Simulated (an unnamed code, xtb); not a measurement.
PBE against PBE0 for Cl2H4OSi2 (SMILES [SiH3]O[SiH](Cl)Cl), multiplicity 1. Each level is taken at its own relaxed geometries (xtb for GFN2-xTB; the unnamed code for the rest; where no basis is named, def2-TZVP; DFT functionals carry a dispersion term only where D3 is named).

The structure compared is the lowest at PBE0 among those that both levels reach and that pass the checks made (modes over 15 cm⁻¹, clear bonding, no singlet with degenerate open orbitals and, where defined, T1 under 0.022 for singlets or 0.03 for open shells and <S²> within 0.1 of the pure value). Its geometry at PBE:

```xyz
9

Si    -1.5403    -0.4564     0.0896
O     -0.0249     0.0158     0.5989
Si     1.4701     0.4438     0.1268
Cl     1.3955     2.1185    -1.0647
Cl     2.3498    -1.0778    -0.9411
H     -1.4390    -1.7324    -0.6780
H     -2.1378     0.6085    -0.7687
H     -2.3633    -0.6546     1.3159
H      2.2900     0.7348     1.3213
```
Charge 0, spin multiplicity 1.

```csv
quantity,GFN2-xTB,PBE,PBE0
mean Cl–Si bond (Å),2.002,2.057,(withheld)
mean O–Si bond (Å),1.620,1.646,(withheld)
mean Si–H bond (Å),1.456,1.488,(withheld)
highest mode (cm⁻¹),2371,2246,(withheld)
harmonic zero-point energy (kcal/mol),25.05,25.95,(withheld)
```

Question: Estimate the withheld PBE0 values from the levels shown.

Answer: 
- mean Cl–Si bond (Å), PBE0: 2.040
- mean O–Si bond (Å), PBE0: 1.627
- mean Si–H bond (Å), PBE0: 1.479
- highest mode (cm⁻¹), PBE0: 2314
- harmonic zero-point energy (kcal/mol), PBE0: 26.84

PBE − PBE0: mean Cl–Si bond (Å) +0.017; mean O–Si bond (Å) +0.019; mean Si–H bond (Å) +0.010; highest mode (cm⁻¹) -68; harmonic zero-point energy (kcal/mol) -0.89.

The ab initio and DFT runs are restricted. Only some starts were tried; other isomers or loose complexes may lie lower. Modes are matched by rank, not by symmetry. 

PBE0 is itself an approximate functional, so these are differences between two approximations. Differences are taken before rounding.
Bonds are judged by distance (1.2 times the sum of covalent radii, 1.32 for bridging hydrogen, 1.5 where pieces are held stiffly; atoms across a flat four-ring of two O, N, S or halogen bridges, and doubly bridged s-block atoms, are not joined).
